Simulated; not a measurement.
All-electron atom: Dy2+ in [Xe] 4f10.

Calculated with a radial shooting solver on a logarithmic mesh with Libxc functionals: Dirac Kohn-Sham, BLYP, spin-unpolarised, spherical densities, finite nucleus; open shells fill j = l - 1/2 first; Fermi nuclear charge, rms radius 5.2218 fm.

Energy parts (hartree):
part                       energy
total                 -12167.3846
kinetic                13344.9168
electron-nucleus      -29967.2791
Hartree                 4719.9738
exchange-correlation    -264.9960

Orbitals (lengths in bohr, moments of r in powers of bohr; r(max) is where P^2 peaks; r(90%) holds 90 % of the orbital's charge):
orbital  occ.  eigenvalue (hartree)  r(90%)   r(max)      <r^2>
1s1/2       2             -1970.149  0.0382  0.01337  0.0006095
2s1/2       2             -328.3296   0.139  0.07621   0.009461
2p1/2       2             -312.3336   0.123  0.05739   0.006845
2p3/2       4             -282.9158   0.132  0.06342   0.008071
3s1/2       2             -73.45728   0.344   0.2157    0.06278
3p1/2       2             -66.47030   0.336   0.2030    0.05827
3p3/2       4             -60.36197   0.355   0.2157    0.06522
3d3/2       4             -48.33579   0.327   0.1708    0.05170
3d5/2       6             -47.00170   0.332   0.1743    0.05364
4s1/2       2             -14.92450   0.762   0.4944     0.3173
4p1/2       2             -12.16808   0.787   0.4976     0.3327
4p3/2       4             -10.80225   0.831   0.5246     0.3713
4d3/2       4              -6.26090   0.909   0.5297     0.4236
4d5/2       6              -6.01373   0.925   0.5385     0.4390
5s1/2       2              -2.30586    1.88    1.158      1.906
5p1/2       2              -1.56369    2.16    1.266      2.448
5p3/2       4              -1.38992    2.32    1.350      2.809
4f5/2       6              -0.63626    1.51   0.5364      1.009
4f7/2       4              -0.60398    1.55   0.5417      1.061

The highest occupied level is 4f7/2 at -16.435 eV. For comparison, the ionisation energy in NIST's Atomic Spectra Database is 22.89 eV (semi-empirical). In exact Kohn-Sham theory the highest level is minus the ionisation energy, but local and semilocal functionals leave it too shallow, through self-interaction and a potential that decays too fast; potentials with the right tail come closer. The density falls to 0.001 e/bohr^3 at r = 3.42 bohr.

Beside tabulated values, note that spin-unpolarised runs miss the spin-polarisation part of the exchange energy of open shells.

Timing: the run behind this needed 0.15 s on one thread of Arm Neoverse V2. The host was shared with other jobs.
